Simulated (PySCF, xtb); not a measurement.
Homolysis of single bonds, series Al I-H. Isolated molecules, 0 K electronic values unless said otherwise. One relaxed conformer stands for each species; it need not be the lowest. Strings in code marks are SMILES.

Quantity: homolytic bond dissociation enthalpy at 298 K (no spin–orbit term), in kcal/mol. Thermal and zero-point terms are GFN2-xTB rigid-rotor harmonic values (xtb).

Level 1: PBE0-D3(BJ)/def2-TZVP (PySCF)
Level 2: B3LYP/6-31G* (LANL2DZ on I) // PBE0-D3(BJ)/def2-TZVP (PySCF)
Level 3: PBE/6-31G* (LANL2DZ on I) // PBE0-D3(BJ)/def2-TZVP (PySCF)
Level 4: SVWN5/6-31G* (LANL2DZ on I) // PBE0-D3(BJ)/def2-TZVP (PySCF)

```json
[
 {"species": "I–Al bond of `[I][AlH][I]`, giving `[AlH][I]` and `[I]`", "level 1": "85.7", "level 2": "76.5", "level 3": "81.2", "level 4": "90.8"}
]
```
